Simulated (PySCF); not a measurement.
PySCF input (M06-2X/def2-TZVPD):

```python
from pyscf import gto, scf, dft

mol = gto.M(
    atom='''
    C    -2.23602167   -0.12907857   -0.00847515
    C    -0.74449004   -0.17442297    0.11709029
    C     0.00078433   -1.00543156    0.91725390
    C     1.43907013   -0.87964936    0.88370247
    C     1.73431041    0.10556828    0.00159997
    S     0.28646737    0.88055291   -0.78711687
    H    -2.65362397    0.84516866    0.27125001
    H    -2.67888962   -0.88061286    0.65211477
    H    -2.58029468   -0.33982218   -1.02771935
    H    -0.51900633   -1.72877902    1.54778782
    H     2.68641778    0.51328387   -0.31659222
    ''',
    basis='def2-tzvpd',
    charge=-1,
    spin=0,
    verbose=4,
)

mf = dft.RKS(mol, xc='m062x').density_fit(auxbasis='def2-universal-jkfit')
mf.grids.level = 4
mf.conv_tol = 1e-9
mf.max_cycle = 100
mf.max_memory = 1500
mf.kernel()
if not mf.converged:
    mf = mf.newton()
    mf.kernel(mf.make_rdm1())
mf.analyze()
```

Output:

```
PySCF version 2.14.0

[INPUT] verbose = 4
[INPUT] num. atoms = 11
[INPUT] num. electrons = 52
[INPUT] charge = -1
[INPUT] spin (= nelec alpha-beta = 2S) = 0
[INPUT] symmetry False subgroup None
[INPUT] Mole.unit = angstrom
[INPUT] Symbol           X                Y                Z      unit          X                Y                Z       unit  Magmom
[INPUT]  1 C     -2.236021670000  -0.129078570000  -0.008475150000 AA   -4.225468564893  -0.243923145851  -0.016015712365 Bohr   0.0
[INPUT]  2 C     -0.744490040000  -0.174422970000   0.117090290000 AA   -1.406882278066  -0.329611643133   0.221268579946 Bohr   0.0
[INPUT]  3 C      0.000784330000  -1.005431560000   0.917253900000 AA    0.001482168891  -1.899990285394   1.733358657689 Bohr   0.0
[INPUT]  4 C      1.439070130000  -0.879649360000   0.883702470000 AA    2.719448419742  -1.662296376049   1.669955643902 Bohr   0.0
[INPUT]  5 C      1.734310410000   0.105568280000   0.001599970000 AA    3.277371689882   0.199495136641   0.003023505108 Bohr   0.0
[INPUT]  6 S      0.286467370000   0.880552910000  -0.787116870000 AA    0.541344872924   1.664003838089  -1.487435312325 Bohr   0.0
[INPUT]  7 H     -2.653623970000   0.845168660000   0.271250010000 AA   -5.014622540881   1.597137296466   0.512588230186 Bohr   0.0
[INPUT]  8 H     -2.678889620000  -0.880612860000   0.652114770000 AA   -5.062367699740  -1.664117127170   1.232318317084 Bohr   0.0
[INPUT]  9 H     -2.580294680000  -0.339822180000  -1.027719350000 AA   -4.876050265872  -0.642170851253  -1.942108104416 Bohr   0.0
[INPUT] 10 H     -0.519006330000  -1.728779020000   1.547787820000 AA   -0.980779820616  -3.266918877694   2.924895078738 Bohr   0.0
[INPUT] 11 H      2.686417780000   0.513283870000  -0.316592220000 AA    5.076593860362   0.969965938457  -0.598272588968 Bohr   0.0

nuclear repulsion = 259.495782147782
number of shells = 106
number of NR pGTOs = 387
number of NR cGTOs = 276
basis = def2-tzvpd
ecp = {}

******** <class 'pyscf.df.df_jk.DFRKS'> ********
method = DFRKS
initial guess = minao
damping factor = 0
level_shift factor = 0
DIIS = <class 'pyscf.scf.diis.CDIIS'>
diis_start_cycle = 1
diis_space = 8
diis_damp = 0
SCF conv_tol = 1e-09
SCF conv_tol_grad = None
SCF max_cycles = 100
direct_scf = False
XC library pyscf.dft.libxc version 7.1.2
    S. Lehtola, C. Steigemann, M. J. T. Oliveira, and M. A. L. Marques,  SoftwareX 7, 1–5 (2018)
XC functionals = m062x
    Y. Zhao and D. G. Truhlar,  Theor. Chem. Acc. 120, 215 (2008)
    Y. Zhao and D. G. Truhlar,  Theor. Chem. Acc. 120, 215 (2008)
radial grids:
    Treutler-Ahlrichs [JCP 102, 346 (1995); DOI:10.1063/1.469408] (M4) radial grids

becke partition: Becke, JCP 88, 2547 (1988); DOI:10.1063/1.454033
pruning grids: <function nwchem_prune>
grids dens level: 4
symmetrized grids: False
atomic radii adjust function: <function treutler_atomic_radii_adjust>
small_rho_cutoff = 0
Set gradient conv threshold to 3.16228e-05
Initial guess from minao.
tot grids = 250272
******** <class 'pyscf.df.df.DF'> ********
[...]
cycle= 12 E= -591.665406629317  delta_E= -6.11e-10  |g|= 1.94e-05  |ddm|= 0.00118
  HOMO = -0.0430268338471791  LUMO = 0.120985245991771  gap/eV = 4.46300
Extra cycle  E= -591.665406629193  delta_E= 1.24e-10  |g|= 3.03e-05  |ddm|= 0.000494
converged SCF energy = -591.665406629193
**** SCF Summaries ****
Total Energy =                        -591.665406629192944
Nuclear Repulsion Energy =             259.495782147781938
One-electron Energy =                -1334.342832525964468
Two-electron Energy =                  483.181643748989586
Two-electron Coulomb Energy =          537.954520709756025
DFT Exchange-Correlation Energy =      -54.772876960766467
HOMO-LUMO gap [eV] =                     4.462996016440732
**** MO energy ****
MO #1   energy= -89.7291554794688  occ= 2
MO #2   energy= -10.3994751736436  occ= 2
MO #3   energy= -10.3883878496516  occ= 2
MO #4   energy= -10.3583775887891  occ= 2
MO #5   energy= -10.3489069829988  occ= 2
MO #6   energy= -10.296678894241   occ= 2
MO #7   energy= -8.08701616109452  occ= 2
MO #8   energy= -6.00610841069818  occ= 2
MO #9   energy= -6.00457851593696  occ= 2
MO #10  energy= -6.00310571948904  occ= 2
MO #11  energy= -0.773718818039672 occ= 2
MO #12  energy= -0.680817607891413 occ= 2
MO #13  energy= -0.609428671398362 occ= 2
MO #14  energy= -0.572410642899666 occ= 2
MO #15  energy= -0.426531328629431 occ= 2
MO #16  energy= -0.413877583072322 occ= 2
MO #17  energy= -0.351283160057545 occ= 2
MO #18  energy= -0.345990143188056 occ= 2
MO #19  energy= -0.322563696401938 occ= 2
MO #20  energy= -0.246115245029922 occ= 2
MO #21  energy= -0.235102544008754 occ= 2
MO #22  energy= -0.233987462742407 occ= 2
MO #23  energy= -0.211912327007068 occ= 2
MO #24  energy= -0.105454108496427 occ= 2
MO #25  energy= -0.0852819230725278 occ= 2
MO #26  energy= -0.0430268338471791 occ= 2
MO #27  energy= 0.120985245991771  occ= 0
MO #28  energy= 0.126315835048234  occ= 0
MO #29  energy= 0.148565810782991  occ= 0
MO #30  energy= 0.158105148294822  occ= 0
MO #31  energy= 0.177812504687086  occ= 0
MO #32  energy= 0.187815059222545  occ= 0
MO #33  energy= 0.202085664232898  occ= 0
MO #34  energy= 0.211469178311645  occ= 0
MO #35  energy= 0.223629268496311  occ= 0
MO #36  energy= 0.230065326615875  occ= 0
MO #37  energy= 0.231410867305735  occ= 0
MO #38  energy= 0.247291133758882  occ= 0
MO #39  energy= 0.254495202876009  occ= 0
MO #40  energy= 0.261235016734188  occ= 0
MO #41  energy= 0.271412821666633  occ= 0
MO #42  energy= 0.292883283874738  occ= 0
MO #43  energy= 0.293556849368536  occ= 0
MO #44  energy= 0.313941759874875  occ= 0
MO #45  energy= 0.324136865257496  occ= 0
MO #46  energy= 0.332254028894706  occ= 0
MO #47  energy= 0.337938636814459  occ= 0
MO #48  energy= 0.341269511008991  occ= 0
MO #49  energy= 0.348799722186812  occ= 0
MO #50  energy= 0.350334221225998  occ= 0
MO #51  energy= 0.361486409976949  occ= 0
MO #52  energy= 0.362438844666331  occ= 0
MO #53  energy= 0.376858313459835  occ= 0
MO #54  energy= 0.379110859321451  occ= 0
MO #55  energy= 0.399061976989656  occ= 0
MO #56  energy= 0.402198909571853  occ= 0
MO #57  energy= 0.408859329547855  occ= 0
MO #58  energy= 0.42031954971077   occ= 0
MO #59  energy= 0.421000194002867  occ= 0
MO #60  energy= 0.42823234667036   occ= 0
MO #61  energy= 0.434246734955176  occ= 0
MO #62  energy= 0.439689052626088  occ= 0
MO #63  energy= 0.4433038655197    occ= 0
MO #64  energy= 0.456224384751213  occ= 0
MO #65  energy= 0.461799707788851  occ= 0
MO #66  energy= 0.468567134898145  occ= 0
MO #67  energy= 0.476731564437836  occ= 0
MO #68  energy= 0.483187780778437  occ= 0
MO #69  energy= 0.486471555794276  occ= 0
MO #70  energy= 0.498150927577216  occ= 0
MO #71  energy= 0.505840840773898  occ= 0
MO #72  energy= 0.509176914460106  occ= 0
MO #73  energy= 0.511846500341333  occ= 0
MO #74  energy= 0.51655251551243   occ= 0
MO #75  energy= 0.532088246508163  occ= 0
MO #76  energy= 0.535752420576498  occ= 0
MO #77  energy= 0.545315579961476  occ= 0
MO #78  energy= 0.553045735387188  occ= 0
MO #79  energy= 0.558352750476951  occ= 0
MO #80  energy= 0.559084174615879  occ= 0
MO #81  energy= 0.569098334928172  occ= 0
MO #82  energy= 0.570026701324478  occ= 0
MO #83  energy= 0.584880537536633  occ= 0
MO #84  energy= 0.6138084486278    occ= 0
MO #85  energy= 0.621903740445183  occ= 0
MO #86  energy= 0.624787718135756  occ= 0
MO #87  energy= 0.636272544994996  occ= 0
MO #88  energy= 0.651686328858217  occ= 0
MO #89  energy= 0.65733264869519   occ= 0
MO #90  energy= 0.66194551927637   occ= 0
MO #91  energy= 0.67807192291493   occ= 0
MO #92  energy= 0.689324258539828  occ= 0
MO #93  energy= 0.700136921743061  occ= 0
MO #94  energy= 0.718802616891519  occ= 0
MO #95  energy= 0.726797721764703  occ= 0
MO #96  energy= 0.741677221214138  occ= 0
MO #97  energy= 0.743108897428834  occ= 0
MO #98  energy= 0.754857313668892  occ= 0
MO #99  energy= 0.772066763406463  occ= 0
MO #100 energy= 0.787273853932767  occ= 0
MO #101 energy= 0.808348665700412  occ= 0
MO #102 energy= 0.811235632385475  occ= 0
MO #103 energy= 0.822218999261674  occ= 0
MO #104 energy= 0.827774751141182  occ= 0
MO #105 energy= 0.827968953112167  occ= 0
MO #106 energy= 0.835101928935528  occ= 0
MO #107 energy= 0.844761909051744  occ= 0
[...]
```

It need not be the lowest isomer of its formula. Whether it binds its extra electron was not tested at this geometry.
